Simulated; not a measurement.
`[AlH2][NH][SiH2]O[SiH3]` + `CC(C)S` → `C[C](C)([AlH2])S` + `N[SiH2]O[SiH3]`  (formal exchange of groups at the Al–N bond)

Gas-phase electronic energies from the program, PBE0-D4/def2-TZVP geometries. CCSD(T)/CBS adds triple-zeta CCSD(T) − MP2 to the extrapolated MP2 energy (def2 sets, frozen cores). DFT in def2-TZVPP. B3LYP here is the variant with VWN-RPA as its local correlation; programs differ in this. One conformer a species, not always the lowest.

Problem. Is it downhill or uphill in electronic energy at CCSD(T)/CBS, and by how much? (Best estimate.)

Solution. The program gave: Uphill: ΔE = +128.1 kJ/mol.

Problem. What do these levels give: PBE-D4, PBE0-D4, B3LYP-D4, ωB97X-V, B2PLYP, B3LYP, HF/def2-TZVPP, MP2/def2-TZVPP, HF/def2-QZVPP, SCS-MP2/def2-QZVPP, MP2/CBS(def2), CCSD/CBS(def2)? (Best estimate.)

Solution. Computed: PBE-D4 117.8, PBE0-D4 121.5, B3LYP-D4 128.4, ωB97X-V 126.9, B2PLYP 132.2, B3LYP 132.5, HF/def2-TZVPP 144.7, MP2/def2-TZVPP 128.4, HF/def2-QZVPP 145.4, SCS-MP2/def2-QZVPP 131.5, MP2/CBS(def2) 126.3, CCSD/CBS(def2) 130.5 kJ/mol.

Largest T1 diagnostic among the species: 0.012.

In def2-TZVPP, CCSD(T) changes the Hartree–Fock value by −14.4 kJ/mol (the triples alone add −2.3 kJ/mol) and MP2 changes it by −16.3 kJ/mol. The D4 term adds −4.1 kJ/mol with B3LYP and −2.1 kJ/mol with PBE0; it sums over pairs of atoms, weighted by their polarisabilities, and B3LYP, whose exchange is more repulsive, gets the larger term. From PBE to PBE0 (25 % exact exchange), in def2-TZVPP and without D4, ΔE moves by +3.3 kJ/mol.

Wall-clock times of runs on species here (11 to 14 atoms): PBE-D4/def2-TZVPP single point (4 runs), 1.6 to 3.9 s each; B3LYP-D4/def2-TZVPP single point (4 runs), 2.8 to 8.5 s each; MP2/def2-QZVPP single point (4 runs), 12 to 43 s each; CCSD(T)/def2-TZVPP single point (4 runs), 59 s to 16 min each. They ran on 4 threads of Arm Neoverse V1 (where recorded). Some hosts were shared, so the times are rough. The program was a development build.
